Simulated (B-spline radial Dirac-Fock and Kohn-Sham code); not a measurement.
# Ionisation of each subshell: Fr⁵⁺

System: the Fr⁵⁺ ion in the configuration [Xe] 4f14 5d10 6s2 6p2; nuclear rms radius 5.6951 fm (A = 223).

Calculated with an atomic code on a B-spline grid, using multi-electron Dirac-Fock with separately optimised hole states, Breit and Lamb-shift corrections added in first order. Correlation and solid-state effects are left out. Energies are counted from the vacuum level.

All terms are in eV, carry their sign (relaxation lowers the binding energy) and add up to the binding energy; ⟨r⟩ is the mean radius of the orbital in the initial state.

```tsv
subshell	−ε (Koopmans)	relaxation	Breit	QED	binding energy	⟨r⟩ (bohr)
1s	101891.8	-97.44	-395.31	-210.11	101188.9	0.015
2s	18842.9	-57.50	-47.56	-33.53	18704.4	0.061
2p1/2	18108.0	-62.93	-78.71	-1.76	17964.6	0.050
2p3/2	15195.1	-57.85	-43.79	-4.08	15089.3	0.060
3s	4766.6	-31.33	-9.11	-7.87	4718.3	0.160
3p1/2	4434.8	-32.78	-15.51	-0.63	4385.9	0.151
3p3/2	3766.3	-29.99	-7.98	-1.06	3727.3	0.168
3d3/2	3235.3	-33.46	-6.78	0.58	3195.6	0.145
3d5/2	3097.2	-32.52	-4.40	0.23	3060.5	0.151
4s	1236.9	-12.81	-1.96	-2.03	1220.1	0.350
4p1/2	1089.1	-12.90	-3.46	-0.11	1072.7	0.350
4p3/2	917.8	-11.40	-1.50	-0.22	904.7	0.383
4d3/2	679.1	-11.52	-1.01	0.17	666.7	0.384
4d5/2	646.9	-11.06	-0.46	0.09	635.5	0.395
4f5/2	333.3	-11.52	0.12	0.15	322.0	0.393
4f7/2	325.5	-11.28	0.36	0.12	314.7	0.399
5s	303.7	-3.47	-0.36	-0.44	299.4	0.756
5p1/2	247.0	-3.28	-0.63	0.00	243.1	0.795
5p3/2	210.3	-2.70	-0.21	-0.02	207.3	0.872
5d3/2	125.0	-2.15	-0.07	0.05	122.8	1.002
5d5/2	119.7	-1.99	0.02	0.03	117.8	1.033
6s	82.95	-0.43	-0.07	-0.09	82.37	1.678
6p	63.78	-0.26	-0.06	0.00	63.46	2.016
```

For the deepest level, K (1s), the Breit terms make up -0.391 % of the binding energy, QED -0.208 % and orbital relaxation -0.096 %.

Spin-orbit splittings: 2p 2875.3 eV, 3p 658.7 eV, 3d 135.2 eV, 4p 168.0 eV, 4d 31.24 eV, 4f 7.36 eV, 5p 35.76 eV, 5d 5.04 eV.

Going to the tabulated ground configuration of the next ion removes an electron from P2,3 (6p), computed at 63.46 eV. NIST lists 67 ± 2 eV as the ionisation energy of this species (theoretical), +3.54 eV from the computed value. Where a p, d or f shell is open in either ion the computed value averages over both j values and all terms, while the table refers to the lowest levels; that difference holds spin-orbit splitting (largest in heavy or highly charged ions), term energies where several electrons share open shells, and correlation, and it can reach 10 % or more.
